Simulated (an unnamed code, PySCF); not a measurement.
Al(H)2(OH)(MeCN) (C2H6AlNO), SMILES CC#N.[OH][AlH2] (of its parts, which are bonded in the computed structure), neutral, multiplicity 1. Atoms are numbered in the order given.

```xyz
11

Al    -1.5665     0.3496    -0.0266
H     -2.1489    -0.7709     0.9511
H     -1.9483     0.3450    -1.5857
O     -1.2704     1.8803     0.7272
H     -1.2429     2.6883     0.2134
C      2.7113    -1.4771    -0.2738
C      1.3915    -0.8885    -0.2257
N      0.3408    -0.4200    -0.1830
H      3.4339    -0.8042     0.2097
H      3.0106    -1.6385    -1.3193
H      2.7068    -2.4412     0.2546
```

Geometry: PBE0-D3(BJ)/def2-SVP. The structure was generated by enumeration; whether it is a known compound was not checked.

Two levels are set side by side: PBE-D3(BJ)/def2-SVP (unnamed code) and PBE0-D3(BJ)/def2-SVP (unnamed code). Each level has its own optimised geometry; the coordinates shown are those of the second. Frequencies come from the Hessian of PySCF at each geometry. Differences are taken from unrounded values.

| quantity | PBE0-D3(BJ) |
|---|---|
| mean bond length (Å) | 1.385 |
| bond Al1–O4 (Å) | 1.732 |
| bond Al1–N8 (Å) | 2.063 |
| bond C6–C7 (Å) | 1.446 |
| bond C7–N8 (Å) | 1.151 |
| bond Al1–H2 (Å) | 1.597 |
| bond Al1–H3 (Å) | 1.605 |
| bond O4–H5 (Å) | 0.958 |
| bond C6–H9 (Å) | 1.099 |
| bond C6–H10 (Å) | 1.099 |
| bond C6–H11 (Å) | 1.099 |
| highest harmonic wavenumber (cm⁻¹) | 3981 |
| mean harmonic wavenumber (cm⁻¹) | 1211 |
| zero-point energy (kcal/mol) | 46.73 |

Question: What does PBE-D3(BJ) give, and how far is it from PBE0-D3(BJ)? (Estimate from the structure and the level; the computed values follow.)

Answer: 
```csv
quantity,PBE-D3(BJ),PBE-D3(BJ) minus PBE0-D3(BJ)
mean bond length (Å),1.394,0.009
bond Al1–O4 (Å),1.748,0.016
bond Al1–N8 (Å),2.064,0.002
bond C6–C7 (Å),1.450,0.004
bond C7–N8 (Å),1.165,0.014
bond Al1–H2 (Å),1.607,0.010
bond Al1–H3 (Å),1.616,0.011
bond O4–H5 (Å),0.970,0.012
bond C6–H9 (Å),1.108,0.009
bond C6–H10 (Å),1.108,0.009
bond C6–H11 (Å),1.108,0.009
highest harmonic wavenumber (cm⁻¹),3806,-175
mean harmonic wavenumber (cm⁻¹),1169,-42
zero-point energy (kcal/mol),45.12,-1.61
```

GGA bonds tend to be longer and softer than those of functionals with exact exchange. Differences between two approximate levels are no errors against the true value.
